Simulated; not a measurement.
**Four-centre ligand exchange**

Start structure (CH$_{8}$ClNSi, closed shell), relaxed at PBE0-D4/def2-TZVP:

```
12
angstrom
Si 1.2321 -0.5315 -1.2896
N 1.5740 0.5945 -0.0628
H 2.4483 -0.7112 -2.1107
H 0.7592 -1.7847 -0.6655
Cl -0.2619 0.0305 -2.6136
H -1.4502 0.9866 1.7293
C -1.7460 0.0451 1.2649
H 0.9122 0.7419 0.6828
H 2.0808 1.4389 -0.2750
H -2.7283 -0.2418 1.6388
H -1.0284 -0.7360 1.5185
H -1.7919 0.1676 0.1829
```

The step: SiNH₄Cl ([NH2][SiH2][Cl]) + CH₄ → CH₅ClSi ([CH3][SiH2][Cl]) + NH₃; bonds formed: Si1–C7, N2–H6; bonds broken: Si1–N2, H6–C7. Basis: def2-TZVPP and def2-QZVPP; cores frozen in the correlated methods. Extrapolation: Hartree–Fock as exp(−7.88 √X), correlation as X^−2.97. Energies below are by CCSD(T) at an estimated basis limit (MP2 extrapolated from triple and quadruple zeta, plus CCSD(T) − MP2 in triple zeta).

(1) What are the electronic barrier and the energy of the step, from the start structure to the end structure? (An estimate is asked for; the value comes from the calculation.)

T1 diagnostic: at most 0.010.

## Answers

(1) By the calculation: Barrier 288.5 kJ/mol; step energy 52.6 kJ/mol (uphill); reverse barrier, their difference, 235.9 kJ/mol. Barrier and step energy count from the start structure, the reverse barrier from the end structure.

The saddle point: One imaginary mode of 1382i cm⁻¹.
```
  pair  start (Å)  saddle (Å)  end (Å)
Si1–C7       3.97        2.28     1.86
 N2–H6       3.54        1.21     1.01
Si1–N2       1.70        1.86     2.75
 H6–C7       1.09        1.49     3.47
```

Zero-point energy (harmonic, PBE0-D4): ZPE is 238.4 kJ/mol at the start and 231.5 kJ/mol at the saddle, so the barrier goes from 288.5 to 281.5 kJ/mol.

Labels in which every atom is bracketed show which atoms are joined, not bond orders.

For scale, one of the runs: CCSD(T)/def2-TZVPP, 258 basis functions, launched by `dft run in.yaml --threads 4 --pin off --events-out ev --progress --plain --max-ram 9574MiB`. The run took 120 s on 4 CPU threads of an Arm Neoverse V2 (shared host), with 5.7 GiB of host memory at its peak.
